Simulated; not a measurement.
`C[SiH](S)CS` + `CCC(C)Cl` → `C[SiH](S)Cl` + `CCC(C)CS`  (formal exchange of groups at the Si–C bond)

Program: an electronic-structure code. Geometries: PBE0-D4/def2-TZVP. ΔE: electronic, gas phase. CCSD(T)/CBS is the MP2 limit (def2-TZVPP, def2-QZVPP) plus CCSD(T) − MP2 in def2-TZVPP, frozen cores. Each species was taken in one conformer, which may not be the lowest.

`C[SiH](S)CS`:

```xyz
13

C    -1.353   -1.041   -0.101
Si    0.207   -0.174   -0.637
S     1.640   -1.739   -0.978
C     0.834    1.015    0.675
S    -0.371    2.332    1.004
H    -2.167   -0.326    0.036
H    -1.664   -1.762   -0.860
H    -1.201   -1.579    0.838
H    -0.005    0.602   -1.886
H     2.589   -0.921   -1.462
H     1.125    0.511    1.598
H     1.722    1.531    0.300
H    -1.355    1.549    1.472
```

`CCC(C)Cl`:

Z-matrix (Å, degrees):
```
C
C 1 1.517
H 1 1.094 2 111.1
H 1 1.092 2 110.9 3 119.8
H 1 1.091 2 111.1 3 -120.0
C 2 1.515 1 114.5 3 58.3
H 2 1.097 1 109.7 3 -61.6
H 2 1.095 1 110.5 3 -178.8
Cl 6 1.805 2 110.0 1 63.0
C 6 1.510 2 113.1 1 -175.0
H 6 1.092 2 109.9 1 -51.2
H 10 1.094 6 109.6 2 60.6
H 10 1.092 6 110.6 2 -58.8
H 10 1.090 6 111.3 2 -179.4
```

`C[SiH](S)Cl`:

```xyz
9

C     1.125    0.362    0.118
Si   -0.606    0.103   -0.496
S    -1.384   -1.806    0.027
Cl   -1.775    1.626    0.257
H     1.786   -0.407   -0.288
H     1.159    0.310    1.208
H     1.492    1.344   -0.189
H    -0.712    0.151   -1.971
H    -1.085   -1.684    1.333
```

`CCC(C)CS`:

Z-matrix (Å, degrees):
```
C
C 1 1.519
H 1 1.093 2 112.3
H 1 1.094 2 110.9 3 120.5
H 1 1.092 2 111.0 3 -120.1
C 2 1.525 1 114.3 3 -62.9
H 2 1.098 1 109.8 3 59.3
H 2 1.094 1 109.2 3 175.6
C 6 1.525 2 111.6 1 -170.3
C 6 1.523 2 112.2 1 67.0
H 6 1.099 2 108.0 1 -52.2
S 9 1.812 6 115.8 2 64.0
H 9 1.092 6 110.7 2 -171.9
H 9 1.095 6 110.0 2 -54.2
H 10 1.095 6 110.7 2 61.2
H 10 1.093 6 111.3 2 -179.0
H 10 1.091 6 111.6 2 -58.8
H 12 1.343 9 96.6 6 66.3
```

| species | CCSD(T)/CBS(def2) energy (Eh) |
| --- | --- |
| `C[SiH](S)CS` | -1165.59963 |
| `CCC(C)Cl` | -617.42376 |
| `C[SiH](S)Cl` | -1187.79090 |
| `CCC(C)CS` | -595.27579 |

Question: Work out ΔE.

Answer: ΔE = (-1187.79090) + (-595.27579) − (-1165.59963) − (-617.42376) = -0.04330 Eh = -113.7 kJ/mol.

Largest T1 diagnostic among the species: 0.011.

From PBE to PBE0 (25 % exact exchange), in def2-TZVPP and without D4, ΔE moves by −4.9 kJ/mol.

Wall-clock times of runs on species here (9 to 18 atoms): PBE0-D4/def2-TZVPP single point (4 runs), 3 to 5.5 s each on 2 to 4 threads, plus one NVIDIA H100 GPU for one of the runs; MP2/def2-QZVPP single point (4 runs), 4.1 to 36 s each on 2 to 4 threads, plus one NVIDIA H100 GPU for one of the runs; CCSD(T)/def2-TZVPP single point (4 runs), 9 s to 5.3 min each on 2 to 4 threads, plus one NVIDIA H100 GPU for one of the runs; PBE0-D4/def2-TZVP vibrational analysis (2 runs), 2.1 to 3.1 min each on 2 to 4 threads. They ran on various AMD EPYC and Arm Neoverse processors (where recorded). Some hosts and some GPUs were shared with other jobs. The program was a development build.
